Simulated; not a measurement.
The multiplicity was assumed; other spin states weren't computed.

Cartesian coordinates (Å):
```xyz
27

Co     0.5968    -0.3960     0.0037
C      0.0351    -0.1092     1.8408
Si    -1.7918     0.3065     1.9533
H     -2.0510     1.6595     1.3724
H     -2.6165    -0.7038     1.2213
H     -2.2498     0.3243     3.3817
Si     0.4444    -1.7758     2.6213
H     -0.5361    -2.8249     2.2037
H      1.8136    -2.2367     2.2112
H      0.4356    -1.6873     4.1184
Si     1.1401     1.2879     2.4521
H      2.5892     0.9372     2.2973
H      0.8785     2.5498     1.6939
H      0.8977     1.5582     3.9076
C      0.1233     0.0000    -1.8365
Si    -0.5918    -1.6159    -2.4888
H      0.3874    -2.7404    -2.3355
H     -1.8451    -1.9823    -1.7599
H     -0.9174    -1.5009    -3.9487
Si    -1.0891     1.4289    -1.9505
H     -2.4177     1.0265    -1.3952
H     -0.5856     2.6181    -1.1962
H     -1.2939     1.8433    -3.3776
Si     1.8010     0.4236    -2.5857
H      2.2876     1.7531    -2.1036
H      2.8293    -0.6059    -2.2172
H      1.7262     0.4624    -4.0831
```
Charge 0, spin multiplicity 4.

**Question.** Predict the highest occupied spin orbital, charge on the central atom (Mulliken), dipole moment and total energy from PBE0-D3(BJ)/def2-TZVP // r2SCAN-D4/def2-SVP run with an electronic-structure code.

**Answer.** 
```json
{
  "highest_occupied_spin_orbital": "-7.05 eV",
  "charge on the central atom (Mulliken)": "0.24 e",
  "dipole_moment": "0.242 e·Å",
  "total_energy": "-3205.7922 Ha"
}
```
